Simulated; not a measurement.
Consider the formal exchange of groups at a B–C bond: `B/C(O)=C/C` + `C/N=C/[SeH]` → `BC/N=C/[SeH]` + `C/C=C/O`.

Isolated molecules relaxed with PBE0-D4/def2-TZVP; ΔE leaves out vibrations. CCSD(T)/CBS adds triple-zeta CCSD(T) − MP2 to the extrapolated MP2 energy (def2 sets, frozen cores). Double bonds are as drawn, so ΔE can hold a change between cis and trans. Functionals use def2-TZVPP. For Se outer-core shells are correlated without core-valence functions, which leaves a few kJ/mol of doubt a bond. Scalar relativity is left out up to krypton. Each species was taken in one conformer, which may not be the lowest.

Task: Is it downhill or uphill in electronic energy at CCSD(T)/CBS, and by how much? (Estimate.)

Result: Computed: Uphill: ΔE = +9.3 kcal/mol.

Task: What do these levels give: PBE0-D4, ωB97X-V, PBE, PBE0, MP2/def2-TZVPP, HF/def2-QZVPP? (Estimate.)

Result: the program gave: PBE0-D4 9.5, ωB97X-V 8.5, PBE 10.2, PBE0 9.4, MP2/def2-TZVPP 9.3, HF/def2-QZVPP 7.6 kcal/mol.

Largest T1 diagnostic among the species: 0.012.

From PBE to PBE0 (25 % exact exchange), in def2-TZVPP and without D4, ΔE moves by −0.9 kcal/mol. In def2-TZVPP, CCSD(T) changes the Hartree–Fock value by +1.6 kcal/mol (the triples alone add +0.7 kcal/mol) and MP2 changes it by +1.8 kcal/mol.

Wall times of runs on species here (9 to 12 atoms): PBE0-D4/def2-TZVPP single point (4 runs), 1.8 to 3.7 s each; MP2/def2-QZVPP single point (4 runs), 16 to 32 s each; PBE0-D4/def2-TZVP relaxation (4 runs), 11 to 96 s each; CCSD(T)/def2-TZVPP single point (4 runs), 48 s to 4.5 min each. They ran on 2 to 4 threads of various Arm Neoverse and Intel Xeon processors. The hosts were shared, and the program was a development build.
